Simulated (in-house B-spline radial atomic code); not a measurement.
Orbital energies and mean radii along the 51-electron series, configuration [Kr] 4d10 4f5. The effective charge is n√(-2ε), a non-relativistic measure. Computed with a radial B-spline atomic code at the basis-set limit: Dirac-Hartree-Fock, average of the configuration, finite nuclei.

For ions that NIST doesn't list, the configuration is carried over from the isoelectronic series.

```csv
ion,Z,energy of 4p3/2 (Eh),mean radius of 4p3/2 (bohr),energy of 4d5/2 (Eh),mean radius of 4d5/2 (bohr),energy of 4f7/2 (Eh),mean radius of 4f7/2 (bohr),effective charge of 4p3/2
Np42+,93,-97.279,0.3281,-85.324,0.32732,-73.045,0.3048,55.794
Pu43+,94,-100.99,0.32305,-88.726,0.32208,-76.198,0.29947,56.847
Am44+,95,-104.77,0.31815,-92.191,0.31701,-79.412,0.29433,57.901
Cm45+,96,-108.61,0.31339,-95.72,0.3121,-82.689,0.28938,58.955
Bk46+,97,?,?,?,?,?,?,?
Cf47+,98,?,?,?,?,?,?,?
Es48+,99,-120.58,0.29986,-106.69,0.29822,-92.892,0.27551,62.118
Fm49+,100,-124.71,0.29559,-110.48,0.29386,-96.416,0.2712,63.173
Md50+,101,?,?,?,?,?,?,?
No51+,102,-133.19,0.28737,-118.24,0.28551,-103.65,0.26297,65.284
Lr52+,103,-137.53,0.28342,-122.22,0.28151,-107.36,0.25905,66.34
Rf53+,104,-141.95,0.27957,-126.26,0.27762,-111.13,0.25525,67.397
```

(1) Fill in the row of Bk46+.

(2) Fill in the row of Cf47+.

(3) Fill in the row of Md50+.

(4) How does the screening of 4p3/2 change?

Results:

(1) energy of 4p3/2 (Eh): -112.53; mean radius of 4p3/2 (bohr): 0.30875; energy of 4d5/2 (Eh): -99.314; mean radius of 4d5/2 (bohr): 0.30733; energy of 4f7/2 (Eh): -86.028; mean radius of 4f7/2 (bohr): 0.2846; effective charge of 4p3/2: 60.009.

(2) energy of 4p3/2 (Eh): -116.52; mean radius of 4p3/2 (bohr): 0.30425; energy of 4d5/2 (Eh): -102.97; mean radius of 4d5/2 (bohr): 0.30271; energy of 4f7/2 (Eh): -89.429; mean radius of 4f7/2 (bohr): 0.27998; effective charge of 4p3/2: 61.063.

(3) energy of 4p3/2 (Eh): -128.91; mean radius of 4p3/2 (bohr): 0.29143; energy of 4d5/2 (Eh): -114.33; mean radius of 4d5/2 (bohr): 0.28963; energy of 4f7/2 (Eh): -100; mean radius of 4f7/2 (bohr): 0.26702; effective charge of 4p3/2: 64.228.

(4) Z less the effective charge goes from 37.21 at Z = 93 to 36.60 at Z = 104; as the effective charge is taken from the energy by the non-relativistic formula, relativistic binding enters this too.

Time and hardware: 12 timed runs behind this needed 0.55 to 1.1 s of wall time each (median 0.9 s), on one thread (processor not recorded).
